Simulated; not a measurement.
Species: Cm IV. Configuration: [Xe] 4f14 5d10 5f7 6p6 7s2 (not the ground configuration). Method: Dirac Kohn-Sham, PBE, spin-unpolarised, spherical densities, point nucleus; open shells are shared between the two j in proportion to 2j + 1; computed with a radial shooting solver on a logarithmic mesh with Libxc functionals.

Unscreened Slater integrals over Kohn-Sham orbitals (hartree). Large and small components are both included.

integral,value
"F0(7s1/2,7s1/2)",0.30906
"F0(7s1/2,5f7/2)",0.38540
"G3(7s1/2,5f7/2)",0.026545
"F0(7s1/2,5f5/2)",0.38633
"G3(7s1/2,5f5/2)",0.025628
"F0(7s1/2,6p3/2)",0.36653
"G1(7s1/2,6p3/2)",0.049150
"F0(5f7/2,5f7/2)",0.78699
"F2(5f7/2,5f7/2)",0.39521
"F4(5f7/2,5f7/2)",0.25903
"F6(5f7/2,5f7/2)",0.19047
"F0(5f7/2,5f5/2)",0.79533
"F2(5f7/2,5f5/2)",0.39938
"F4(5f7/2,5f5/2)",0.26183
"G2(5f7/2,5f5/2)",0.39884
"G4(5f7/2,5f5/2)",0.26154
"G6(5f7/2,5f5/2)",0.19236
"F0(5f7/2,6p3/2)",0.61813
"F2(5f7/2,6p3/2)",0.27246
"G2(5f7/2,6p3/2)",0.16943
"G4(5f7/2,6p3/2)",0.12774
"F0(5f5/2,5f5/2)",0.80395
"F2(5f5/2,5f5/2)",0.40394
"F4(5f5/2,5f5/2)",0.26495
"F0(5f5/2,6p3/2)",0.62157
"F2(5f5/2,6p3/2)",0.27010
"G2(5f5/2,6p3/2)",0.16304
"G4(5f5/2,6p3/2)",0.12368
"F0(6p3/2,6p3/2)",0.54465
"F2(6p3/2,6p3/2)",0.29973

The run behind this took 0.21 s of wall time on one thread (processor not recorded).
